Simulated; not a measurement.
Reactions of C2H7AlFN, SMILES `C[N](C)[AlH][F]`.

Calculated with an electronic-structure code (gas phase, PBE0-D4/def2-TZVP geometries, no zero-point term in ΔE). CCSD(T)/CBS is the MP2 limit (def2-TZVPP, def2-QZVPP) plus CCSD(T) − MP2 in def2-TZVPP, frozen cores. This one scheme is used for every species. DFT in def2-TZVPP. Elements past krypton have def2 core potentials. For In, Se outer-core shells are correlated without core-valence functions, which leaves a few kJ/mol of doubt a bond. Scalar relativity is left out up to krypton. One conformer a species, not always the lowest.

```tsv
reaction	B2PLYP (kJ/mol)	PBE-D4 (kJ/mol)	MP2/CBS(def2) (kJ/mol)	ωB97M-V (kJ/mol)
`C[N](C)[AlH][F]` + `N[SiH2]F` → `CN[SiH2]F` + `C[NH][AlH][F]`	11	12	14	12
`C[N](C)[AlH][F]` + `[Cl][Al]([Cl])[SeH]` → `C[Se][Al]([Cl])[Cl]` + `C[NH][AlH][F]`	-19	-18	-22	-17
`C[N](C)[AlH][F]` + `C#C[SiH2]S` → `C#[C][AlH][F]` + `CN(C)[SiH2]S`	8	9	6	4
`C[N](C)[AlH][F]` + `N[SiH](N)S` → `CN[SiH](N)S` + `C[NH][AlH][F]`	11	12	14	12
`C[N](C)[AlH][F]` + `N[SiH](N)[SiH3]` → `CN[SiH](N)[SiH3]` + `C[NH][AlH][F]`	12	13	15	13
`C[N](C)[AlH][F]` + `BC=C` → `B[C](=C)[AlH][F]` + dimethylamine	93	88	92	89
`C[N](C)[AlH][F]` + `N=C=O` → `O=C=[N][AlH][F]` + dimethylamine	-55	-43	-52	-52
`C[N](C)[AlH][F]` + acetylene → `C#[C][AlH][F]` + dimethylamine	30	31	34	32
`C[N](C)[AlH][F]` + `[CH3][In]([Cl])[C]#N` → `C[N](C)[AlH][Cl]` + `[CH3][In]([F])[C]#N`	75	66	76	73
```

Q: Give the CCSD(T)/CBS values in the same order. (Best estimate.)

A: Computed: 12, -19, 5, 12, 13, 91, -52, 32, 74 kJ/mol.

Largest T1 diagnostic: 0.018, for `N=C=O`.

Wall-clock times of runs on species here (4 to 15 atoms): PBE-D4/def2-TZVPP single point (22 runs), 0.4 to 6.5 s each on 2 to 4 threads, plus one NVIDIA H100 GPU for one of the runs; PBE0-D4/def2-TZVP vibrational analysis (19 runs), 6 s to 4.8 min each on 2 to 4 threads, plus one NVIDIA H100 GPU for one of the runs. They ran on various AMD EPYC, Arm Neoverse and Intel Xeon processors (where recorded). Some hosts and some GPUs were shared with other jobs. The program was a development build.
